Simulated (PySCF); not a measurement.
The PySCF input:
```python
from pyscf import gto, scf, dft

mol = gto.Mole()
mol.atom = '''
    O     3.220194    0.023067   -1.616683
    C     0.040807    0.357824    0.205885
    H    -0.136440    1.236323    0.851899
    C    -1.013430   -0.577298    0.147867
    H    -1.923061   -0.430955    0.701326
    H    -0.909579   -1.458429   -0.462633
'''
mol.basis = 'sto-3g'
mol.charge = 0
mol.spin = 1
mol.verbose = 5
mol.build()

mf = dft.UKS(mol)
mf.xc = 'pbe'
mf.kernel()
mo_i, mo_e, stable_i, stable_e = mf.stability(internal=True, external=False, return_status=True, nroots=6, tol=1e-6)
print('internally stable:', stable_i, ' externally stable:', stable_e)
if not stable_i:
    umf = mf.copy()
    umf.scf_summary = {}
    umf.kernel(umf.make_rdm1(mo_i, mf.mo_occ))
mf.analyze()
```

**Question.** Predict the <S^2> from PBE/STO-3G run with PySCF.

**Answer.** 1.773

**Question.** Estimate the total energy that PBE/STO-3G returns for this input.

**Answer.** -150.7526 Eh

**Question.** What is the computed dipole moment (PBE/STO-3G)?

**Answer.** 0.45 D

**Question.** What nuclear repulsion energy does PBE/STO-3G give?

**Answer.** 42.4270 Eh

**Question.** Predict the number of basis functions from PBE/STO-3G.

**Answer.** 18

The C–O bond is stretched here to three times its length, so the O atom is all but split off. The SCF converged on a broken-symmetry state: about two unpaired spins on O, and about one of opposite sign on the carbon it left. Hence <S^2> lies far above that of a pure doublet. This state is internally stable, but isn't shown to be the lowest.
